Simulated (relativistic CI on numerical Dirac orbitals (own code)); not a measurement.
# One change at a time: Sg LXXV

Base calculation: Dirac-Coulomb-Breit CI, separate exchange-only KLI orbitals for each configuration, QED by a radiative potential, unscaled Slater integrals.

CI space (outside the closed core [Ar] 3d10): 4s2 4p2, 4s2 4p 4d, 4s 4p3, 4s2 4d2, 4s2 4p 4f, 4p4, 4s 4p2 4d, 4s2 4f2, 4s 4p2 4f, 4p2 4d2, 4s2 4d 4f, 4s 4p 4d2, 4p3 4d, 4p2 4f2, 4s 4p 4d 4f, 4p3 4f. Levels of other configurations are missing.

The lowest level and the first level of each name with at least 55 % of one term (blank where a level has no safe partner in the second run):

| Level | Base (eV) | Shift (eV) |
| --- | --- | --- |
| 4s2 4p2 3P_0 | 0.00 | 0.00 |
| 4s2 4p2 3P_1 | 682.62 | +0.33 |
| 4s2 4p2 1D_2 | 689.33 | +0.77 |
| 4s2 4p 4d 3F°_2 | 953.60 | -0.19 |
| 4s2 4p2 3P_2 | 1376.57 | +3.61 |
| 4s2 4p 4f 3G_3 | 1387.44 | +0.16 |
| 4s2 4p2 1S_0 | 1393.14 | +3.15 |
| 4s 4p3 3D°_3 | 1563.60 | +3.71 |
| 4s 4p3 3P°_0 | 1573.32 | +5.26 |
| 4s2 4p 4d 3P°_0 | 1668.48 | -3.19 |
| 4s2 4p 4d 3F°_4 | 1776.16 | +1.01 |
| 4p4 3P_2 | 1779.69 | +11.89 |
| 4s2 4p 4d 3D°_3 | 1805.30 | +0.10 |
| 4s2 4p 4d 1P°_1 | 1811.21 | +0.93 |

At this charge energies of transitions that change n are usually good to better than 1 %, and those within a shell (Δn = 0) to a few per cent.

**Question.** One thing was changed in a second run, which moved the levels as shown. Which?
A. QED terms removed
B. configuration mixing switched off
C. valence Slater integrals scaled by 0.9
D. Breit term removed

**Answer.** B. Configuration mixing switched off. Without mixing, levels that were pushed by configurations of the same parity and J return to their single-configuration places.

LS names give the leading component of a level, which can be under half, so a name can repeat, a term be missing and a line seem to break the LS rules.

Cost: of two timed runs behind this, the shorter took 1.1 s of wall time and the longer 1.2 s, on one thread (processor not recorded).
